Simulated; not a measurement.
Lr2+, 101 electrons, occupied as [Rn] 5f14 7s1.

Calculated with a radial shooting solver on a logarithmic mesh with Libxc functionals: Dirac Kohn-Sham, PBE, spin-unpolarised, spherical densities, finite nucleus; Fermi nuclear charge, rms radius 5.95 fm (estimated from 0.836 A^(1/3) + 0.57 fm).

Energy parts (eV):
| part | energy |
|---|---|
| total | -1026570.64 |
| kinetic | 1351033.51 |
| electron-nucleus | -2736135.53 |
| Hartree | 374694.55 |
| exchange-correlation | -16163.18 |

Orbitals (lengths in bohr, moments of r in powers of bohr):
1s1/2: occ. 2; eigenvalue (eV) -153267.6; <r^4> 1.047e-07
2s1/2: occ. 2; eigenvalue (eV) -29954.53; <r^4> 0.00001331
2p1/2: occ. 2; eigenvalue (eV) -29057.03; <r^4> 7.271e-06
2p3/2: occ. 4; eigenvalue (eV) -22226.95; <r^4> 0.00001720
3s1/2: occ. 2; eigenvalue (eV) -7834.010; <r^4> 0.0004737
3p1/2: occ. 2; eigenvalue (eV) -7409.564; <r^4> 0.0003909
3p3/2: occ. 4; eigenvalue (eV) -5790.163; <r^4> 0.0007287
3d3/2: occ. 4; eigenvalue (eV) -5123.687; <r^4> 0.0004474
3d5/2: occ. 6; eigenvalue (eV) -4820.163; <r^4> 0.0005293
4s1/2: occ. 2; eigenvalue (eV) -2132.521; <r^4> 0.009119
4p1/2: occ. 2; eigenvalue (eV) -1931.841; <r^4> 0.008986
4p3/2: occ. 4; eigenvalue (eV) -1486.452; <r^4> 0.01552
4d3/2: occ. 4; eigenvalue (eV) -1170.906; <r^4> 0.01527
4d5/2: occ. 6; eigenvalue (eV) -1093.297; <r^4> 0.01757
4f5/2: occ. 6; eigenvalue (eV) -677.5352; <r^4> 0.01575
4f7/2: occ. 8; eigenvalue (eV) -655.6005; <r^4> 0.01682
5s1/2: occ. 2; eigenvalue (eV) -510.8057; <r^4> 0.1443
5p1/2: occ. 2; eigenvalue (eV) -426.0487; <r^4> 0.1641
5p3/2: occ. 4; eigenvalue (eV) -307.8002; <r^4> 0.2880
5d3/2: occ. 4; eigenvalue (eV) -183.9916; <r^4> 0.4301
5d5/2: occ. 6; eigenvalue (eV) -166.6876; <r^4> 0.5061
6s1/2: occ. 2; eigenvalue (eV) -86.5852; <r^4> 3.440
6p1/2: occ. 2; eigenvalue (eV) -60.6834; <r^4> 5.380
6p3/2: occ. 4; eigenvalue (eV) -42.1152; <r^4> 11.76
5f5/2: occ. 6; eigenvalue (eV) -29.4051; <r^4> 2.713
5f7/2: occ. 8; eigenvalue (eV) -26.7448; <r^4> 3.216
7s1/2: occ. 1; eigenvalue (eV) -18.2111; <r^4> 145.8

The highest occupied level is 7s1/2 at -18.211 eV. The electron density at the nucleus is 1.574e+07 e/bohr^3. The density falls to 0.001 e/bohr^3 at r = 4.03 bohr. For comparison, the ionisation energy in NIST's Atomic Spectra Database is 21.80 eV (theoretical). In exact Kohn-Sham theory the highest level is minus the ionisation energy, but local and semilocal functionals leave it too shallow, through self-interaction and a potential that decays too fast; potentials with the right tail come closer.

Beside tabulated values, note that spin-unpolarised runs miss the spin-polarisation part of the exchange energy of open shells.

The calculation behind this took 0.18 s of wall time on one thread (processor not recorded).
